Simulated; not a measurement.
Results at the PBE0-D4/def2-TZVP geometry: HOMO–LUMO gap (ωB97M-V/def2-TZVPP) 10.74 eV; HOMO energy (PBE/def2-TZVPP) -6.19 eV; LUMO energy (PBE0/def2-TZVPP) -0.60 eV.

Each molecule was computed in one conformer, which needn't be the lowest.

**Question.** Which molecule gave them?
A. `O=CO[SiH2]CO`
B. `[SiH3]C[O][SnH3]`
C. `[OH][SnH2][CH2][SiH3]`
D. `O[CH]([SiH3])[SnH3]`

**Answer.** B. The others give `[OH][SnH2][CH2][SiH3]`: 11.32, -6.50, -0.33; `O[CH]([SiH3])[SnH3]`: 10.65, -5.93, -0.15; `O=CO[SiH2]CO`: 12.41, -6.53, -0.34.

Wall times of runs on species here: PBE0-D4/def2-TZVP relaxation (4 runs), 34 to 70 s each. They ran on 4 threads of Arm Neoverse V1 or Arm Neoverse V2. Shared hosts; development build.
